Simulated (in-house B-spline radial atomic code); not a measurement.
Spin-orbit splittings of orbital energies (j = l + 1/2 less j = l - 1/2) and ratios of mean radii (lower j over upper j) along the 94-electron series, configuration [Rn] 5f8. Computed with a B-spline radial code for spherical atoms: Dirac-Hartree-Fock, average of the configuration, finite nuclei.

For ions that NIST doesn't list, the configuration is carried over from the isoelectronic series.

```
  ion    Z  splitting of 6p (eV)  radius ratio of 6p  splitting of 5f (eV)  radius ratio of 5f  splitting of 4f (eV)  radius ratio of 4f
Db11+  105                35.357              0.8772                4.1609             0.98261                24.863             0.98158
Sg12+  106                39.009             0.87657                4.5775             0.98278                26.263             0.98127
Bh13+  107                     ?                   ?                     ?                   ?                     ?                   ?
Hs14+  108                47.116             0.87462                5.4791             0.98295                29.239             0.98064
Mt15+  109                51.599             0.87336                5.9656             0.98298                30.817             0.98032
Ds16+  110                     ?                   ?                     ?                   ?                     ?                   ?
Rg17+  111                61.521             0.87031                7.0135             0.98296                34.163             0.97966
Cn18+  112                66.997             0.86854                7.5764             0.98292                35.934             0.97932
Fl20+  114                79.087             0.86457                 8.784             0.98277                39.679             0.97863
Mc21+  115                     ?                   ?                     ?                   ?                     ?                   ?
Lv22+  116                92.863             0.86004                10.105             0.98256                43.705             0.97793
Ts23+  117                100.45             0.85756                10.811             0.98244                45.827             0.97757
Og24+  118                108.55             0.85495                11.547             0.98231                48.025             0.97721
```

(1) Fill in the row of Bh13+.

(2) Fill in the row of Ds16+.

(3) Fill in the row of Mc21+.

(4) With what power of Z does the column «splitting of 5f (eV)» change over this range?

## Answers

(1) splitting of 6p (eV): 42.923; radius ratio of 6p: 0.8757; splitting of 5f (eV): 5.0166; radius ratio of 5f: 0.98289; splitting of 4f (eV): 27.721; radius ratio of 4f: 0.98096.

(2) splitting of 6p (eV): 56.394; radius ratio of 6p: 0.87192; splitting of 5f (eV): 6.4768; radius ratio of 5f: 0.98299; splitting of 4f (eV): 32.458; radius ratio of 4f: 0.97999.

(3) splitting of 6p (eV): 85.753; radius ratio of 6p: 0.86237; splitting of 5f (eV): 9.43; radius ratio of 5f: 0.98267; splitting of 4f (eV): 41.656; radius ratio of 4f: 0.97828.

(4) A fit of the logarithm of its size against log Z from Z = 105 to 118 has slope 8.70. An unscreened hydrogenic electron would give 4 at low Z; screening makes the apparent power larger near the neutral end, and relativity raises it again at high Z.

Time and hardware: 13 timed runs behind this took 1 to 2.6 s of wall time each (median 1.4 s), on one thread (processor not recorded).
